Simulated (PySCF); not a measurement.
Predicted microwave data (PBE0-D3(BJ)/def2-SVP geometry optimisation, gas phase in PySCF 2.14.0) for one isomer of C5H7F3OSe:

```
Rotational constants : A = 2457, B = 418.8, C = 389.1 MHz
Dipole components    : |μa| = 1.08 D, |μb| = 1.29 D, |μc| = 0.21 D
Inertial defect      : -113.46 u·Å²
κ                    : -0.97
```

**Question.** Which structure is it? (One computed conformer of each.)
A. `[F:1][C:2]([F:3])([F:4])[O:5][C@H:6]1[CH2:7][CH2:8][Se:9][CH2:10]1` with C2–O5–C6–C7 148°, O5–C6–C7–C8 174°, C6–C7–C8–Se9 -37°, C7–C8–Se9–C10 11°, C8–Se9–C10–C6 16°
B. `[CH2:1]=[CH:2][CH2:3][Se@:4](=[O:5])[CH2:6][C:7]([F:8])([F:9])[F:10]` with C1–C2–C3–Se4 89°, C2–C3–Se4–O5 166°, C3–Se4–C6–C7 169°

**Answer.** A. It is FC(F)(F)O[C@H]1CC[Se]C1, a near-prolate asymmetric top, point group C1. The candidates at the same level (rigid rotor, commonest isotopes):

| SMILES | A (MHz) | B (MHz) | C (MHz) | μa (D) | μb (D) | μc (D) | Δ (u·Å²) | point group | rotor |
| --- | --- | --- | --- | --- | --- | --- | --- | --- | --- |
| FC(F)(F)O[C@H]1CC[Se]C1 | 2457 | 418.8 | 389.1 | 1.08 | 1.29 | 0.21 | -113.46 | C1 | near-prolate asymmetric top |
| C=CC[Se@](=O)CC(F)(F)F | 1603 | 604.5 | 505.4 | 3.40 | 3.70 | 0.08 | -151.46 | C1 | asymmetric top |

`C=CC[Se@](=O)CC(F)(F)F` has B 44 % too high. No structure here is proved a minimum.

Run times: of two timed runs behind this (PBE0-D3(BJ)/def2-SVP geometry optimisation; inputs of 17 atoms), the shorter took 3.7 min of wall time and the longer 4.8 min, on one thread of AMD EPYC 7R43 (where recorded). Some hosts were shared, so the times are rough.
